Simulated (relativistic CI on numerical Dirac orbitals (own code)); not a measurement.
## Slater and spin-orbit integrals, Mc63+

These numbers are calculated, not measured: Dirac-Coulomb-Breit CI, KLI orbitals optimised for each configuration, model QED, unscaled Slater integrals (own radial code, finite nucleus).

Slater integrals F^k, G^k are unscaled and averaged over j, outside the closed core [Ar] 3d10 4p6 4d10; ζ comes from projecting the Hamiltonian with its Breit term on Σ l·s of the shell.

- 4s²4f⁶: F^2(4f,4f) = 487100, F^4(4f,4f) = 320180, F^6(4f,4f) = 235050, ζ(4f) = 114060 cm⁻¹; <r>(4f) = 0.2195, <r^2>(4f) = 0.05455 (bohr units).
- 4s²4f⁵5s: F^2(4f,4f) = 489330, F^4(4f,4f) = 321730, F^6(4f,4f) = 236210, ζ(4f) = 115310, G^3(4f,5s) = 70089 cm⁻¹; <r>(4f) = 0.2186, <r^2>(4f) = 0.05412, <r>(5s) = 0.3747, <r^2>(5s) = 0.1574 (bohr units).
- 4s²4f⁴5s²: F^2(4f,4f) = 491660, F^4(4f,4f) = 323350, F^6(4f,4f) = 237440, ζ(4f) = 116560 cm⁻¹; <r>(4f) = 0.2177, <r^2>(4f) = 0.05366 (bohr units).

Averages of the first 7 configurations, taken without configuration mixing, which lowers the lowest level and can move excited configurations by several eV; other configurations of the list can lie among them:

```csv
Configuration,Parity,States,Average energy above the lowest level (eV)
4s²4f⁶,even,3003,187.7
4s²4f⁵5s,odd,4004,864.0
4s²4f⁴5s²,even,1001,1559.9
4s4f⁷,odd,6864,2452.5
4s²4f⁵6s,odd,4004,2137.7
4f⁸,even,3003,4722.9
4f⁶5s²,even,3003,6101.1
```

Timing: the calculation behind this took 0.79 s on one thread (processor not recorded).
